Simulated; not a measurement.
What each rung costs, and what it gives

Saddle point of C₂H₈AlNO, singlet (C₂H₈AlNO ([CH3][CH2][Al]([NH2])[OH]) → AlNH₂O ([NH][Al][OH]) + C₂H₆ (CC); bonds formed: C2–H5; bonds broken: Al1–C2, N4–H5), PBE0-D4/def2-TZVP structure:

Al1  (-1.099, -0.852, 0.148)
C2  (0.209, 0.852, 0.307)
C3  (1.617, 0.568, -0.202)
N4  (-1.750, -0.207, -1.263)
H5  (-0.681, 0.645, -0.630)
O6  (-0.779, -1.896, 1.437)
H7  (-0.015, 1.922, 0.306)
H8  (0.120, 0.591, 1.377)
H9  (1.688, 0.793, -1.268)
H10  (1.891, -0.483, -0.076)
H11  (2.371, 1.163, 0.318)
H12  (-2.412, -0.333, -2.009)
H13  (-1.160, -2.765, 1.554)
(Å)

Barriers are electronic and count from the start structure reached by relaxing down the imaginary mode.

Program: an electronic-structure code. Basis: as named in each row. Cores are frozen in the correlated methods. B3LYP uses VWN-RPA correlation. Extrapolation: Hartree–Fock as exp(−7.88 √X), correlation as X^−2.97.

Times are rough, for one single point on 8 threads of a shared host (Oxide Virtual Turin-like).

The estimate by CCSD(T) at an estimated basis limit (MP2 extrapolated from triple and quadruple zeta, plus CCSD(T) − MP2 in triple zeta) is 74.41 kcal/mol.

| method | basis | time (s) | barrier (kcal/mol) | method less estimate |
| --- | --- | --- | --- | --- |
| HF | STO-3G | under 1 | 157.13 | 82.71 |
| PBE-D4 | STO-3G | under 1 | 106.10 | 31.68 |
| B3LYP-D4 | 6-31G | 1 | 83.10 | 8.68 |
| SPW92 | def2-SVP | 1 | 62.01 | -12.41 |
| PBE-D4 | def2-SVP | 1 | 66.16 | -8.25 |
| PBE0-D4 | def2-SVP | 2 | 73.16 | -1.25 |
| SPW92 | def2-TZVPP | 2 | 61.92 | -12.49 |
| PBE-D4 | def2-TZVPP | 2 | 66.15 | -8.26 |
| BLYP-D4 | def2-TZVPP | 2 | 68.95 | -5.46 |
| B3LYP-D4 | def2-TZVPP | 3 | 73.81 | -0.60 |
| BHLYP-D4 | def2-TZVPP | 3 | 80.87 | 6.46 |
| PBE0-D4 | def2-TZVPP | 3 | 72.37 | -2.04 |
| r2SCAN-D4 | def2-TZVPP | 3 | 70.06 | -4.36 |
| CAM-B3LYP-D4 | def2-TZVPP | 4 | 76.28 | 1.86 |
| wB97M-V | def2-SVP | 4 | 76.21 | 1.80 |
| r2SCAN0-D4 | def2-TZVPP | 4 | 74.51 | 0.10 |
| B2PLYP | def2-TZVPP | 6 | 73.87 | -0.54 |
| CCSD(T) | def2-SVP | 6 | 77.74 | 3.33 |
| wB97X-V | def2-TZVPP | 6 | 76.83 | 2.42 |
| wB97M-V | def2-TZVPP | 6 | 75.39 | 0.98 |
| PBE-QIDH | def2-TZVPP | 6 | 75.07 | 0.65 |
| B97M-V | def2-TZVPP | 6 | 74.25 | -0.17 |
| RPA on PBE | def2-TZVPP | 10 | 74.03 | -0.39 |
| MP2 | def2-QZVPP | 22 | 72.11 | -2.31 |
| CCSD(T) | def2-TZVPP | 100 | 75.02 | 0.61 |

All methods are single points on the PBE0-D4 structures.

The T1 diagnostic stays at or below 0.018.

Labels in which every atom is bracketed show which atoms are joined, not bond orders.
